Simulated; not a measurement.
Results of a calculation; reference values are marked as such.
Cl IV, 14 electrons, occupied as [Ne] 3s2 3p2 (the NIST ground configuration).

Code: a radial shooting solver on a logarithmic mesh with Libxc functionals. Model: scalar-relativistic Kohn-Sham, SCAN, spin-polarised, spherical densities, finite nucleus; open shells are filled with parallel spins first; meta-GGA in the generalised Kohn-Sham scheme; Fermi nuclear charge, rms radius 3.3654 fm.

Energy parts (eV):
part                      energy
total                 -12485.851
kinetic                12545.301
electron-nucleus      -29170.290
Hartree                 4876.544
exchange-correlation    -737.407

Orbitals (lengths in bohr, moments of r in powers of bohr; <r^-3> diverges for s and p1/2; r(max) is where P^2 peaks):
orbital  occ.  eigenvalue (eV)      <r>  <r^-3>   r(max)      <r^4>
1s up       1        -2812.584  0.09099       -  0.05948  0.0003215
1s down     1        -2811.928  0.09097       -  0.05948  0.0003212
2s up       1        -303.0725   0.4415       -   0.3606    0.09674
2s down     1        -302.6865   0.4415       -   0.3609    0.09598
2p up       3        -240.1740   0.4048   103.4   0.3012    0.08888
2p down     3        -239.4275   0.4048   103.1   0.3018    0.08793
3s up       1         -61.4125    1.397       -    1.229      7.667
3s down     1         -57.1000    1.406       -    1.228      8.009
3p up       2         -46.8046    1.509   11.05    1.309      11.09

The highest occupied level is 3p up at -46.805 eV. Summed over all electrons, <r^2> = 11.45 bohr^2, which gives a Langevin (diamagnetic) susceptibility term of -9.07 x 10^-6 cm^3/mol. The spin density at the nucleus is 0.0236 e/bohr^3 (1s -0.4998, 2s 0.4108, 3s 0.1125).

Empty levels of this run are not shown, since the potential may be unsettled where no density lies.

Cost: the run behind this took 0.37 s of wall time on one thread (processor not recorded).
